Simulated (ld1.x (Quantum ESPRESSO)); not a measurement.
# Building the ultrasoft potential for La (PBE, fully relativistic).

lanthanum, ultrasoft, made with ld1.x (Quantum ESPRESSO) 7.5 (PBE, fully relativistic). Core [Kr] 4d10, reference 4f0 5s2 5p6 5d2 6s1 6p0. Waves: 5s (bound): rcut 2.10, rcutus 2.70 bohr; 6s (bound): rcut 2.10, rcutus 2.70 bohr; 5p (bound): rcut 2.35, rcutus 2.70 bohr; 6p (bound, empty): rcut 2.35, rcutus 2.70 bohr; 5d (bound): rcut 2.00, rcutus 2.50 bohr; 5d channel at 3.65 Ry: rcut 2.00, rcutus 2.50 bohr; 4f (bound, empty): rcut 1.35, rcutus 1.50 bohr; 4f channel at 0.75 Ry: rcut 1.35, rcutus 1.50 bohr. Local part: all-electron potential smoothed inside 1.65 bohr (lloc = -1). Core correction: Bessel-smoothed model core inside 1.50 bohr. Augmentation charge: built from norm-conserving waves at rcut, not smoothed further.

Open shells are filled in proportion to 2j + 1 (rel_dist='average').

All-electron outer shells of the reference configuration (PBE, scalar-relativistic, ld1.x):

| shell | level (eV) | outermost node (bohr) | outermost maximum (bohr) |
| --- | --- | --- | --- |
| 4p | -198.33 | 0.34 | 0.63 |
| 4d | -102.18 | 0.32 | 0.68 |
| 5s | -37.33 | 0.77 | 1.41 |
| 5p | -20.93 | 0.83 | 1.60 |
| 6s | -3.13 | 1.87 | 3.93 |
| 4f | -2.74 | – | 0.75 |
| 5d | -2.14 | 0.95 | 2.27 |
| 6p | -1.05 | 2.24 | 5.31 |

Task: Does the generator finish with these settings?

Result: Yes, a potential is produced.

Task: Is the overlap operator S = 1 + Σ q|β⟩⟨β| positive definite (Bessel basis up to 400 Ry)?

Result: No: its lowest eigenvalue is -0.138, in the p1/2 channel, so the generalised eigenproblem breaks down once the basis is large enough.

Test run stopped at test 1 of 7 (negative rho).

A Bessel basis up to 400 Ry misses an occupied level by 0.22 Ry, so cutoffs and ghosts were not judged. Its overlap operator is not positive definite in a basis up to 400 Ry (lowest eigenvalue s -0.07, p1/2 -0.14, p3/2 -0.11), so the file is unfit for use: the generalised eigenproblem breaks down once the basis is large enough, and its test numbers describe a broken file. The potential misses its own reference levels by up to 0.6 eV.

The run behind this took 2 s (wall time) on one thread (processor not recorded).
